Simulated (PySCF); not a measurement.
C8H5FO.
Bonds: F1–C2, C2–C3 (aromatic), C3–C4 (aromatic), C4–C5 (aromatic), C5–C6 (aromatic), C6–C7 (aromatic), C7–O8 (aromatic), O8–C9 (aromatic), C9–C10 (aromatic), C2–C10 (aromatic), C6–C10 (aromatic). Hydrogens: H11 on C3; H12 on C4; H13 on C5; H14 on C7; H15 on C9.

The geometry is computed with GFN2-xTB (gas phase).

Give the optimised bond lengths and angles.

```json
{"bond": "F1–C2", "length (Å)": "1.350"}
{"bond": "C2–C3", "length (Å)": "1.359"}
{"bond": "C3–C4", "length (Å)": "1.418"}
{"bond": "C4–C5", "length (Å)": "1.361"}
{"bond": "C5–C6", "length (Å)": "1.414"}
{"bond": "C6–C7", "length (Å)": "1.379"}
{"bond": "C7–O8", "length (Å)": "1.337"}
{"bond": "O8–C9", "length (Å)": "1.334"}
{"bond": "C9–C10", "length (Å)": "1.378"}
{"bond": "C2–C10", "length (Å)": "1.412"}
{"bond": "C6–C10", "length (Å)": "1.442"}
{"bond": "C3–H11", "length (Å)": "1.079"}
{"bond": "C4–H12", "length (Å)": "1.080"}
{"bond": "C5–H13", "length (Å)": "1.079"}
{"bond": "C7–H14", "length (Å)": "1.071"}
{"bond": "C9–H15", "length (Å)": "1.071"}
```

A selection of angles:
```json
{"angle": "F1–C2–C3", "degrees": "120.7"}
{"angle": "F1–C2–C10", "degrees": "119.0"}
{"angle": "C3–C2–C10", "degrees": "120.3"}
{"angle": "C2–C3–C4", "degrees": "120.4"}
{"angle": "C2–C3–H11", "degrees": "119.7"}
{"angle": "C4–C3–H11", "degrees": "119.8"}
{"angle": "C3–C4–C5", "degrees": "122.0"}
{"angle": "C3–C4–H12", "degrees": "117.9"}
{"angle": "C5–C4–H12", "degrees": "120.1"}
{"angle": "C4–C5–C6", "degrees": "118.5"}
{"angle": "C4–C5–H13", "degrees": "121.7"}
{"angle": "C6–C5–H13", "degrees": "119.8"}
{"angle": "C5–C6–C7", "degrees": "134.8"}
{"angle": "C5–C6–C10", "degrees": "120.2"}
{"angle": "C7–C6–C10", "degrees": "105.0"}
{"angle": "C6–C7–O8", "degrees": "110.2"}
{"angle": "C6–C7–H14", "degrees": "132.0"}
{"angle": "O8–C7–H14", "degrees": "117.7"}
{"angle": "C7–O8–C9", "degrees": "109.1"}
{"angle": "O8–C9–C10", "degrees": "109.8"}
{"angle": "O8–C9–H15", "degrees": "118.3"}
{"angle": "C10–C9–H15", "degrees": "131.9"}
{"angle": "C2–C10–C9", "degrees": "135.6"}
{"angle": "C2–C10–C6", "degrees": "118.5"}
{"angle": "C6–C10–C9", "degrees": "105.9"}
```

The 10 heavy atoms lie in one plane (0.001 Å rms). The 5-membered ring C6–C7–O8–C9–C10 has internal angles of 105.0° to 110.2°; it is planar, 0.00 Å rms from its mean plane, widest ring torsion 0°. The 6-membered ring C2–C3–C4–C5–C6–C10 has internal angles of 118.5° to 122.0°; it is planar, 0.00 Å rms from its mean plane, widest ring torsion 0°. The 8 C–C bonds span 1.359 Å (C2–C3, aromatic) to 1.442 Å (C6–C10, aromatic), a spread of 0.083 Å.

Point group: Cs (every atom within 0.08 Å of its image). GFN2-xTB frequencies: not computed here.

Run time: the TDDFT CAM-B3LYP/def2-SVPD run behind this (15 atoms in its input) took 70 s on one thread of Arm Neoverse V1, with a peak memory of 1.1 GiB. The host was shared with other jobs, which can slow a run.
